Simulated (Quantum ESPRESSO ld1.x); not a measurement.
The californium ion Cf7+, configuration [Rn] 5f5 (the NIST ground configuration). Method: scalar-relativistic Kohn-Sham, revPBE, spin-unpolarised, spherical densities, point nucleus; computed with ld1.x of Quantum ESPRESSO 7.5.

Normalised radial functions P(r) = r R(r), r in bohr:

```
   r/bohr * 5s, o 5d, + 6p (the largest magnitude, 1.58, reaches the edge; | marks zero, & curves that meet)
0.0005914                             & *
0.0007888                             &  *
 0.001052                             &  *
 0.001403                             &   *
 0.001872                             &   *
 0.002496                             &    *
 0.003329                             &    *
 0.004441                             o+    *
 0.005923                             o+   *
 0.007899                             o+  *
  0.01054                             o &
  0.01405                             *o+
  0.01874                         *   |o +
    0.025                      *      | o +
  0.03334                     *       |  +o
  0.04447                       *     | +   o
  0.05931                            +|*      o
  0.07911                         +   |        &
   0.1055                        +    |      o   *
   0.1407                           + |o *
   0.1877                  * o        |   +
   0.2503              * o            |      +
   0.3339                      o      * +
   0.4453                      +      |       o            *
   0.5939                    +        |                    o     *
   0.7922                             |+               *    o
    1.057                             |     *      +o
    1.409                             |*   o           +
     1.88                             *o          +
    2.507                             &   +
    3.344                             &+
    4.459                             &
```

5s: eigenvalue -511.99 eV, 4 radial nodes at r = 0.0136, 0.0572, 0.149, 0.336 bohr, <r> = 0.587 bohr, 90 % of the charge inside 0.826 bohr. 5d: eigenvalue -233.12 eV, 2 radial nodes at r = 0.143, 0.385 bohr, <r> = 0.759 bohr, 90 % of the charge inside 1.10 bohr. 6p: eigenvalue -112.48 eV, 4 radial nodes at r = 0.0546, 0.155, 0.352, 0.776 bohr, <r> = 1.43 bohr, 90 % of the charge inside 2.01 bohr.

Cost: the calculation behind this took 0.9 s (wall time) on one thread of Intel Xeon at 2.6 GHz. The host was shared, so the time is rough.
